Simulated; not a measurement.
Rb4+, 33 electrons, occupied as [Ar] 3d10 4p3 4d2 (not the ground configuration).

Calculated with a radial shooting solver on a logarithmic mesh with Libxc functionals: Dirac Kohn-Sham, PBE, spin-unpolarised, spherical densities, finite nucleus; open shells fill j = l - 1/2 first; Fermi nuclear charge, rms radius 4.2036 fm.

Energy parts (hartree):
part                       energy
total                 -2973.62314
kinetic                3058.39609
electron-nucleus      -7109.22134
Hartree                1176.04818
exchange-correlation    -98.84608

Orbitals (lengths in bohr, moments of r in powers of bohr; r(max) is where P^2 peaks):
| orbital | occ. | eigenvalue (hartree) | <r^4> | <1/r> | r(max) |
|---|---|---|---|---|---|
| 1s1/2 | 2 | -554.6148 | 0.00001234 | 37.88 | 0.02628 |
| 2s1/2 | 2 | -76.03518 | 0.002397 | 8.504 | 0.1496 |
| 2p1/2 | 2 | -69.18276 | 0.001631 | 8.475 | 0.1173 |
| 2p3/2 | 4 | -66.94745 | 0.001780 | 8.163 | 0.1207 |
| 3s1/2 | 2 | -13.18850 | 0.1397 | 2.827 | 0.4509 |
| 3p1/2 | 2 | -10.72937 | 0.1541 | 2.717 | 0.4404 |
| 3p3/2 | 4 | -10.39237 | 0.1664 | 2.642 | 0.4492 |
| 3d3/2 | 4 | -6.08495 | 0.2189 | 2.415 | 0.3910 |
| 3d5/2 | 6 | -6.02736 | 0.2246 | 2.395 | 0.3937 |
| 4s1/2 | 0 | -3.06600 | 6.025 | 1.009 | 1.209 |
| 4p1/2 | 2 | -2.41895 | 8.995 | 0.9088 | 1.308 |
| 4p3/2 | 1 | -2.37262 | 9.550 | 0.8917 | 1.331 |
| 4d3/2 | 2 | -1.41974 | 26.81 | 0.6888 | 1.645 |
| 4d5/2 | 0 | -1.41420 | 27.21 | 0.6859 | 1.652 |
| 4f5/2 | 0 | -0.70084 | 170.6 | 0.3917 | 2.574 |
| 4f7/2 | 0 | -0.70075 | 170.7 | 0.3916 | 2.575 |
| 5p1/2 | 0 | -0.96932 | 189.1 | 0.4147 | 3.093 |
| 5p3/2 | 0 | -0.95734 | 197.5 | 0.4092 | 3.132 |
| 5d3/2 | 0 | -0.66204 | 512.9 | 0.3302 | 4.001 |
| 5d5/2 | 0 | -0.66036 | 517.9 | 0.3293 | 4.012 |

The highest occupied level is 4d3/2 at -38.633 eV. The configuration is held as typed, so some empty levels lie below it. Summed over all electrons, <r^2> = 21.65 bohr^2, which gives a Langevin (diamagnetic) susceptibility term of -17.1 x 10^-6 cm^3/mol. The density falls to 0.001 e/bohr^3 at r = 3.43 bohr. The electron density at the nucleus is 5.484e+04 e/bohr^3.

The run behind this took 0.13 s (wall time) on one thread (processor not recorded).
